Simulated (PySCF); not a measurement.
Compound: dimethylzinc, C₂H₆Zn (singlet state).
Numbering: `[CH3:1][Zn:2][CH3:3]` (hydrogens: H4, H5, H6 on C1; H7, H8, H9 on C3)

The closed-shell ground state was solved at several levels (PySCF, density fitting, gas phase, non-relativistic). Geometry: PBE0-D3(BJ)/def2-SVP; no solvent, vibrations or thermal averaging. The dipole stays under 0.02 D at every level.

| level | basis functions | HOMO (eV) | LUMO (eV) | gap (eV) |
| --- | --- | --- | --- | --- |
| wB97X-D/pcSseg-2 | 229 | -9.01 | 1.83 | 10.84 |
| PBE0/pcSseg-1 | 109 | -7.17 | 0.51 | 7.68 |
| B3LYP/pcJ-1 (pcSseg-1 on Zn) | 159 | -6.94 | 0.22 | 7.16 |

Task: What might B3LYP/def2-SVPD (122 basis functions) give for the same quantities?

Result: HOMO -6.97 eV, LUMO -0.14 eV, gap 6.83 eV.

Task: Over all these levels, which gives the widest orbital gap and which the narrowest?

Result: wB97X-D/pcSseg-2 (range-separated hybrid) has the widest, 10.84 eV, and B3LYP/def2-SVPD (global hybrid, 20 % exact exchange) the narrowest, 6.83 eV. Functional and basis both differ between the two, so the spread mixes both effects.

Time and hardware: 4 timed runs behind this (inputs of 9 atoms) took 6.7 to 22 s of wall time each, on one thread of Arm Neoverse V1. Among them: PBE0/pcSseg-1 NMR shielding, 6.7 s; TDDFT B3LYP/def2-SVPD, 13 s; wB97X-D/pcSseg-2 NMR shielding, 22 s. Each time covers all that its run computed. The hosts were shared, so the times are rough.
